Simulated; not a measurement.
Reaction (formal exchange of groups at a Te–C bond): `NC#C[TeH]` + `[NH2][AlH][SiH3]` → `[NH2][AlH][SiH2][TeH]` + `C#CN`

Program: an electronic-structure code. Geometries: PBE0-D4/def2-TZVP. ΔE: electronic, gas phase. CCSD(T)/CBS adds triple-zeta CCSD(T) − MP2 to the extrapolated MP2 energy (def2 sets, frozen cores). This one scheme is used for every species. DFT in def2-TZVPP. Elements past krypton have def2 core potentials. For Te outer-core shells are correlated without core-valence functions, which leaves a few kJ/mol of doubt a bond. One conformer a species, not always the lowest.

```json
{"level": "r2SCAN", "ΔE (eV)": "-0.86"}
{"level": "SCS-MP2/def2-TZVPP", "ΔE (eV)": "-0.81"}
{"level": "CCSD/def2-TZVPP", "ΔE (eV)": "-0.83"}
{"level": "HF/def2-QZVPP", "ΔE (eV)": "-0.83"}
```

(1) What does CCSD(T)/CBS give? (An estimate is asked.)

Largest T1 diagnostic among the species: 0.013.

Results:

(1) Computed: -0.91 eV. The listed levels differ from it by 0.05, 0.10, 0.08, 0.08 eV.

The D4 term adds −0.05 eV with B3LYP and −0.03 eV with PBE0; it sums over pairs of atoms, weighted by their polarisabilities, and B3LYP, whose exchange is more repulsive, gets the larger term. From PBE to PBE0 (25 % exact exchange), in def2-TZVPP and without D4, ΔE moves by −0.05 eV.

B3LYP here is the variant with VWN-RPA as its local correlation; programs differ in this.

CCSD(T)/CBS has its own doubt, a few kJ/mol and more with outer-core shells, so smaller differences from it don't rank the levels.

Wall times of runs on species here (6 to 10 atoms): PBE0-D4/def2-TZVPP single point (4 runs), 0.6 to 3 s each on 2 to 4 threads; PBE0-D4/def2-TZVP relaxation (4 runs), 4.1 to 30 s each on 2 to 4 threads; CCSD(T)/def2-TZVPP single point (4 runs), 3.3 s to 1.9 min each on 2 to 4 threads; CCSD(T)/def2-QZVPP single point, 2.9 min on 2 threads. They ran on various AMD EPYC, Arm Neoverse and Intel Xeon processors (where recorded). Some hosts were shared, and the program was a development build.
